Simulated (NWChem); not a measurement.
```tsv
	SMILES	formula	geometry optimised at
A	CO[Si]O	CH4O2Si, singlet	PBE0/def2-SVP
B	C=CC#C[SiH3]	C4H6Si	PBE0/def2-SVP
C	F[Si]1(F)C=CO1	C2H2F2OSi	PBE0/def2-SVP
D	F/C=C(\C)C#N	C4H4FN	PBE0/def2-SVP
```

**Question.** Rank by solvation free energy in water, lowest first, as NWChem gives it at PBE/6-31G* with SMD on gas-phase geometries. Flexible species stand in one conformer each, which need not be the lowest.

**Answer.** A (-4.2 kcal/mol), D (-1.0 kcal/mol), C (-0.2 kcal/mol), B (2.1 kcal/mol)
